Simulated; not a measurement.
Reactions of F$_{2}$H$_{4}$O$_{2}$Si$_{2}$, SMILES `O[Si](F)(F)O[SiH3]`.

Computed with an electronic-structure code on PBE0-D4/def2-TZVP structures; ΔE is electronic, products minus reactants. CCSD(T)/CBS adds triple-zeta CCSD(T) − MP2 to the extrapolated MP2 energy (def2 sets, frozen cores). This one scheme is used for every species. Functionals use def2-TZVPP. Open shells (•) are unrestricted, without spin–orbit coupling. For Ge outer-core shells are correlated without core-valence functions, which leaves a few kJ/mol of doubt a bond. Scalar relativity is left out up to krypton. One conformer a species, not always the lowest.

| reaction | CCSD/CBS(def2) (kJ/mol) | ωB97X-V (kJ/mol) | PBE0-D4 (kJ/mol) | CCSD(T)/CBS(def2) (kJ/mol) |
| --- | --- | --- | --- | --- |
| `O[Si](F)(F)O[SiH3]` → `[O][Si](O)(F)F`• + `[SiH3]`• | 577 | 570 | 549 | 584 |
| `O[Si](F)(F)O[SiH3]` + H₂ → `O[SiH](F)F` + `O[SiH3]` | 113 | 109 | 106 | 114 |
| `O[Si](F)(F)O[SiH3]` + `N=[C](O)[AlH2]` → `O[Si](O)(F)O[SiH3]` + `N=[C](F)[AlH2]` | 65 | 60 | 63 | 65 |
| `O[Si](F)(F)O[SiH3]` + H₂O → `O[Si](O)(F)F` + `O[SiH3]` | 24 | 18 | 19 | 23 |
| `O[Si](F)(F)O[SiH3]` + `CCO` → `C[Si](O)(F)F` + `OCO[SiH3]` | 146 | 131 | 129 | 142 |
| `O[Si](F)(F)O[SiH3]` + `O[SiH](Cl)[O][GeH3]` → `O[SiH](Cl)O[Si](O)(F)F` + `[SiH3][O][GeH3]` | 6 | 4 | 3 | 5 |
| `O[Si](F)(F)O[SiH3]` → `O[Si](O)(F)F` + `[SiH2]` | 340 | 349 | 343 | 341 |
| `O[Si](F)(F)O[SiH3]` → `[OH]`• + `F[Si](F)O[SiH3]`• | 596 | 592 | 574 | 603 |
| `O[Si](F)(F)O[SiH3]` + H₂ → `F[SiH](F)O[SiH3]` + H₂O | 90 | 92 | 89 | 92 |
| `O[Si](F)(F)O[SiH3]` + `O[SiH3]` → `F[Si](F)(O[SiH3])O[SiH3]` + H₂O | -23 | -17 | -19 | -22 |

Largest T1 diagnostic: 0.015, for `[SiH3]`•.

Wall times of runs on species here (2 to 13 atoms): PBE0-D4/def2-TZVPP single point (22 runs), 0.05 to 11 s each on 2 to 4 threads, plus one NVIDIA H100 GPU for one of the runs; PBE0-D4/def2-TZVP vibrational analysis (20 runs), 0.15 s to 3.5 min each on 2 to 4 threads, plus one NVIDIA H100 GPU for one of the runs. They ran on various AMD EPYC, Arm Neoverse and Intel Xeon processors (where recorded). Some hosts and some GPUs were shared, and the program was a development build.
